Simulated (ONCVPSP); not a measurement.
# Building the ONCV potential for iron (PBE, scalar-relativistic).

| Quantity | Value |
| --- | --- |
| Element | Fe (Z = 26) |
| Generator | ONCVPSP 4.0.1 |
| Type | optimised norm-conserving Vanderbilt (ONCV) |
| Functional | PBE |
| Relativity | scalar-relativistic |
| Frozen core | [Ar] |
| Valence charge | 8 |
| Reference configuration | 3d6 4s2 |
| Partial waves | 4s: rc 1.75 bohr, ncon 4, nbas 8, qcut 3.8 1/bohr, 2 projectors, debl 3.6 Ha; p scattering state at 0.13 Ha: rc 1.45 bohr, ncon 4, nbas 7, qcut 5.2 1/bohr, 2 projectors, debl 1.7 Ha; 3d: rc 1.90 bohr, ncon 5, nbas 9, qcut 9.5 1/bohr, 2 projectors, debl 0.4 Ha |
| Local potential | polynomial inside 1.10 bohr (lpopt 1, dvloc0 -1 Ha) |
| Core correction | Teter function, fcfact 3.5, rcfact 1.15 |

All-electron outer shells of the reference configuration (PBE, scalar-relativistic, ld1.x):

```
shell  level (eV)  outermost node (bohr)  outermost maximum (bohr)
   3p      -60.04                   0.30                      0.72
   3d       -7.50                      –                      0.71
   4s       -5.29                   1.00                      2.41
```

(1) Does the generator finish with these settings?

Answers

(1) No. ONCVPSP 4.0.1 stopped with "optimize: ERROR ps0norm > uunorm, code will stop": the continuity conditions at rc already need more norm inside rc than the all-electron wave has, so norm conservation cannot be met. It happened in the s channel.

The ONCVPSP run behind this lasted 0.42 s of wall time on one thread (processor not recorded).
